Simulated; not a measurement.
Values are calculated unless marked as measured or tabulated.
No4+, configuration [Rn] 5f12.

Code: a radial shooting solver on a logarithmic mesh with Libxc functionals. Model: Dirac Kohn-Sham, exchange-only B88, spin-unpolarised, spherical densities, point nucleus; open shells fill j = l - 1/2 first.

Energy parts (eV):
part                   energy
total             -1001508.04
kinetic            1320797.80
electron-nucleus  -2669470.04
Hartree             362903.71
exchange            -15739.52

Orbitals (lengths in bohr, moments of r in powers of bohr; r(90%) holds 90 % of the orbital's charge):
| orbital | occ. | eigenvalue (eV) | <r> | r(90%) |
|---|---|---|---|---|
| 1s1/2 | 2 | -150058.9 | 0.01157 | 0.0217 |
| 2s1/2 | 2 | -29227.48 | 0.04770 | 0.0762 |
| 2p1/2 | 2 | -28252.35 | 0.03802 | 0.0654 |
| 2p3/2 | 4 | -21751.16 | 0.04974 | 0.0810 |
| 3s1/2 | 2 | -7642.229 | 0.1251 | 0.185 |
| 3p1/2 | 2 | -7203.606 | 0.1168 | 0.178 |
| 3p3/2 | 4 | -5665.237 | 0.1377 | 0.207 |
| 3d3/2 | 4 | -5009.219 | 0.1180 | 0.184 |
| 3d5/2 | 6 | -4719.214 | 0.1240 | 0.191 |
| 4s1/2 | 2 | -2090.919 | 0.2695 | 0.386 |
| 4p1/2 | 2 | -1888.418 | 0.2665 | 0.387 |
| 4p3/2 | 4 | -1467.030 | 0.3060 | 0.441 |
| 4d3/2 | 4 | -1157.577 | 0.2992 | 0.442 |
| 4d5/2 | 6 | -1083.890 | 0.3103 | 0.457 |
| 4f5/2 | 6 | -676.0890 | 0.2921 | 0.448 |
| 4f7/2 | 8 | -655.3751 | 0.2974 | 0.455 |
| 5s1/2 | 2 | -520.1212 | 0.5450 | 0.768 |
| 5p1/2 | 2 | -435.9122 | 0.5605 | 0.796 |
| 5p3/2 | 4 | -324.5924 | 0.6428 | 0.913 |
| 5d3/2 | 4 | -203.8327 | 0.6982 | 1.01 |
| 5d5/2 | 6 | -187.4611 | 0.7256 | 1.05 |
| 6s1/2 | 2 | -108.7093 | 1.180 | 1.67 |
| 6p1/2 | 2 | -82.6648 | 1.296 | 1.86 |
| 6p3/2 | 4 | -63.8555 | 1.534 | 2.20 |
| 5f5/2 | 6 | -53.3434 | 0.9660 | 1.51 |
| 5f7/2 | 6 | -50.7627 | 0.9929 | 1.56 |

The highest occupied level is 5f7/2 at -50.763 eV. The density falls to 0.001 e/bohr^3 at r = 3.13 bohr. For comparison, the ionisation energy in NIST's Atomic Spectra Database is 60 eV (theoretical). In exact Kohn-Sham theory the highest level is minus the ionisation energy, but local and semilocal functionals leave it too shallow, through self-interaction and a potential that decays too fast; potentials with the right tail come closer. Summed over all electrons, <r^2> = 43.80 bohr^2, which gives a Langevin (diamagnetic) susceptibility term of -34.7 x 10^-6 cm^3/mol.

Beside tabulated values, note that spin-unpolarised runs miss the spin-polarisation part of the exchange energy of open shells.

Timing: the run behind this took 0.23 s of wall time on one thread (processor not recorded).
